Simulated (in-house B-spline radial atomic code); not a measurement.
The outermost shell (largest non-relativistic mean radius) with and without relativity; Dirac values are averaged over j. Computed with a B-spline radial code for spherical atoms: non-relativistic Hartree-Fock and Dirac-Hartree-Fock, averages of the configuration (point nuclei without relativity, finite nuclei with it).

For ions that NIST doesn't list, the configuration is carried over from the isoelectronic series.

| ion | configuration | outermost shell | radius non-relativistic (bohr) | radius Dirac (bohr) | radius change (%) | level non-relativistic (eV) | level Dirac (eV) | spin-orbit splitting (eV) |
| --- | --- | --- | --- | --- | --- | --- | --- | --- |
| C4+ | 1s2 | 1s | 0.26676 | 0.2666 | -0.058596 | -392.304 | -392.47 | - |
| Fe4+ | [Ar] 3d4 | 3d | 0.91146 | 0.91449 | 0.33186 | -75.156 | -74.763 | 0.18885 |
| Ge4+ | [Ar] 3d10 | 3d | 0.70783 | 0.71032 | 0.35203 | -93.033 | -92.397 | 0.65869 |
| In4+ | [Kr] 4d9 | ? | ? | ? | ? | ? | ? | ? |
| I4+ | [Kr] 4d10 5s2 5p1 | 5p | 2.082 | 2.0573 | -1.1857 | -49.341 | -49.744 | 1.527 |
| Cs4+ | [Kr] 4d10 5s2 5p3 | ? | ? | ? | ? | ? | ? | ? |
| Lu4+ | [Xe] 4f13 | 5p | 1.3769 | 1.3306 | -3.3628 | -79.651 | -82.418 | 8.088 |
| U4+ | [Rn] 5f2 | ? | ? | ? | ? | ? | ? | ? |
| Fm4+ | [Rn] 5f10 | 6p | 1.6061 | 1.4947 | -6.932 | -69.860 | -76.183 | 18.363 |
| Cn4+ | [Rn] 5f14 6d6 7s2 | 7s | 2.5322 | 2.0629 | -18.534 | -42.754 | -54.095 | - |

Fill in the row of In4+.

outermost shell: 4d; radius non-relativistic (bohr): 1.0983; radius Dirac (bohr): 1.105; radius change (%): 0.60944; level non-relativistic (eV): -75.210; level Dirac (eV): -74.306; spin-orbit splitting (eV): 1.0025.

Fill in the row of Cs4+.

outermost shell: 5p; radius non-relativistic (bohr): 1.893; radius Dirac (bohr): 1.8696; radius change (%): -1.2398; level non-relativistic (eV): -55.748; level Dirac (eV): -56.232; spin-orbit splitting (eV): 2.166.

Fill in the row of U4+.

outermost shell: 6p; radius non-relativistic (bohr): 1.8063; radius Dirac (bohr): 1.7257; radius change (%): -4.4631; level non-relativistic (eV): -61.837; level Dirac (eV): -64.694; spin-orbit splitting (eV): 10.684.

Run times: 20 timed runs behind this needed 0.01 to 2 s of wall time each (median 0.22 s), on one thread (processor not recorded).
